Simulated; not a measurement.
Results of a calculation; reference values are marked as such.
Species: Cf XCII. Configuration: [He] 2s2 2p3 (the NIST ground configuration). Level of theory: scalar-relativistic Kohn-Sham, r2SCAN, spin-polarised, spherical densities, finite nucleus; open shells are filled with parallel spins first (spin-orbit coupling, left out, can overturn this in heavy ions); meta-GGA in the generalised Kohn-Sham scheme; Fermi nuclear charge, rms radius 5.84 fm (estimated from 0.836 A^(1/3) + 0.57 fm) (a radial shooting solver on a logarithmic mesh with Libxc functionals).

Normalised radial functions P(r) = r R(r), r in bohr:

```
   r/bohr * 1s up (the largest magnitude, 7.86, reaches the edge; | marks zero)
0.0007065 |                   *
0.0008699 |                      *
 0.001071 |                         *
 0.001329 |                             *
 0.001637 |                                *
 0.002015 |                                    *
 0.002501 |                                        *
 0.003079 |                                            *
 0.003791 |                                                *
 0.004705 |                                                   *
 0.005793 |                                                     *
 0.007132 |                                                      *
 0.008852 |                                                     *
   0.0109 |                                                  *
  0.01342 |                                             *
  0.01665 |                                       *
   0.0205 |                              *
  0.02525 |                      *
  0.03133 |              *
  0.03858 |        *
  0.04788 |   *
  0.05895 | *
  0.07258 *
  0.09007 *
   0.1109 *
   0.1365 *
   0.1695 *
   0.2086 *
   0.2569 *
   0.3188 *
   0.3925 *
```

1s up: eigenvalue -147285 eV, 0 radial nodes, <r> = 0.0124 bohr, 90 % of the charge inside 0.0231 bohr.

The calculation behind this took 0.1 s (wall time) on one thread (processor not recorded).
